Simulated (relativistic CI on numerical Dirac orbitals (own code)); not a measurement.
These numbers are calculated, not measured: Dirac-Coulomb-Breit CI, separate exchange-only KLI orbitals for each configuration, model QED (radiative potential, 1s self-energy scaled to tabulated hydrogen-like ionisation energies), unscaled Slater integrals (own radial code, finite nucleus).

The strongest absorption lines from the ground level of an ion, among the configurations computed and to levels below about 3880 eV (vacuum wavelength in Å, gf): 3.3195 (0.11), 3.3292 (0.81), 3.3307 (0.58), 3.3375 (0.4), 3.3410 (0.087), 15.022 (1.9), 15.760 (1.3), 16.319 (0.12).

(1) Which ion is it?
A. Cf75+
B. Cf73+
C. Rn61+
D. Rf79+

Answers

(1) B. Cf73+ has 25 electrons and the ground level 3s2 3p6 3d7 4F_9/2; the strongest line goes to 3s2 3p5 3d8 2F°_7/2. The pattern of lines fixes the number of electrons, and along that sequence the line energies rise steadily with the charge (about as its square where n changes within one kind of shell, about linearly where n is kept but much faster in heavy ions where fine structure, which grows about as Z⁴, sets the gap, and irregularly where shells cross), which fixes Z. Configurations outside the model, such as inner-shell arrays, can give stronger lines. At this charge energies of transitions that change n are usually good to better than 1 %, and those within a shell (Δn = 0) to a few per cent.

LS names give the leading component of a level, which can be under half, so a name can repeat, a term be missing and a line seem to break the LS rules.

Cost: the calculation behind this took 1 s (wall time) on one thread (processor not recorded).
